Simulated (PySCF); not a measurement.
Here is a job for PySCF.
```python
from pyscf import gto, scf, mp

mol = gto.M(
    atom='''
F    -1.09933277   -0.18974845    0.05097832
B    -0.01799801    0.56075196   -0.01779468
F     1.10933166   -0.12178042   -0.04109239
''',
    basis='def2-tzvp',
    spin=1,
    verbose=4,
)

mf = scf.UHF(mol)
mf.kernel()

pt = mp.MP2(mf, frozen=3)
pt.kernel()
print('E(MP2) = %.10f' % pt.e_tot)
```

**Question.** Estimate the SCF-reference dipole moment that MP2/def2-TZVP (PySCF) returns for this input.

**Answer.** 0.98 D

**Question.** What SCF-reference Mulliken (on the basis functions themselves) charges in atom order does MP2/def2-TZVP give?

**Answer.** F1 -0.31, B2 0.62, F3 -0.31

**Question.** What SCF-reference HOMO energy does MP2/def2-TZVP give?

**Answer.** -11.78 eV

**Question.** Give the MP2 correlation energy at the level MP2/def2-TZVP.

**Answer.** -0.5660 Eh

**Question.** What SCF-reference <S^2> does MP2/def2-TZVP give?

**Answer.** 0.752

These values belong to the state on which the SCF converged, which isn't shown to be the lowest.
